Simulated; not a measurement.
Reactions of C3H7NO (`C=NC(C)O`).

Gas-phase electronic energies from the program, PBE0-D4/def2-TZVP geometries. CCSD(T)/CBS adds triple-zeta CCSD(T) − MP2 to the extrapolated MP2 energy (def2 sets, frozen cores). This one scheme is used for every species. Triplets are unrestricted, without spin–orbit coupling. Scalar relativity is left out up to krypton. Each species was taken in one conformer, which may not be the lowest.

Q: Order these by ΔE at CCSD(T)/CBS, lowest first. (An estimate is asked.)
A. `C=NC(C)O` → `[CH2]` (triplet) + `C=NCO`
B. `C=NC(C)O` → `C/C=C(\N)O`
C. `C=NC(C)O` + `[OH][AlH2]` → `CC(O)[O][AlH2]` + `C=N`
D. `C=NC(C)O` + H₂ → `C=NCC` + H₂O
E. `C=NC(C)O` + H₂ → `C=NCO` + CH₄
F. `C=NC(C)O` + `[SH][Zn][SH]` → `C[S][Zn][SH]` + `C=NCO`

A: D (-19.1 kcal/mol), E (-11.1 kcal/mol), B (-7.1 kcal/mol), C (+4.8 kcal/mol), F (+11.3 kcal/mol), A (+109.2 kcal/mol).

Largest T1 diagnostic: 0.014, for `[SH][Zn][SH]`.

Wall times of runs on species here: PBE0-D4/def2-TZVP vibrational analysis (11 runs), 0.15 s to 3.6 min each. They ran on 2 to 4 threads of various AMD EPYC and Arm Neoverse processors (where recorded). Some shared hosts; development build.
